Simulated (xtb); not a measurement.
Trisilylamine, H9NSi3, septet, at the GFN2-xTB geometry of its triplet, not of the singlet ground state (a higher spin typed on purpose: for a closed-shell molecule this is an excited state). xtb's electronic smearing spreads electrons over near-degenerate levels with fractional occupations, so this is a thermal mixture and not one pure septet state. GFN1-xTB also has no spin-polarisation term, so its energy for such a high spin is only a rough guide.

Here is a job for xtb.
```
$ xtb mol.xyz --gfn 1 --chrg 0 --uhf 6 --json

# file mol.xyz
13

Si     0.29588846     1.70251023     0.48373777
N     -0.00000000     0.00000000     0.00000000
Si    -1.65400544    -0.53010415    -0.45094223
Si     1.35811698    -1.17240608    -0.03279554
H     -1.01382701     2.33135297     0.38956111
H      0.85534829     1.52194590     1.82432035
H      1.30231079     2.10473084    -0.50017945
H     -1.95043645     0.38073295    -1.55785906
H     -1.49893954    -1.94102467    -0.77486335
H     -2.39739895    -0.20205199     0.76664074
H      0.87160691    -2.19407132     0.89578860
H      1.31856941    -1.61128638    -1.42871119
H      2.51276655    -0.39032830     0.38530224
```

Q: Give the Mulliken partial charges (not CM5) in atom order at the level GFN1-xTB in xtb.

A: Si1 0.05, N2 -0.13, Si3 0.05, Si4 0.05, H5 0.02, H6 -0.01, H7 -0.01, H8 -0.01, H9 0.02, H10 -0.01, H11 -0.01, H12 -0.01, H13 0.02

Q: Give the dipole moment at the level GFN1-xTB.

A: 0.00 D

Q: What total energy does GFN1-xTB give?

A: -12.972104 Ha
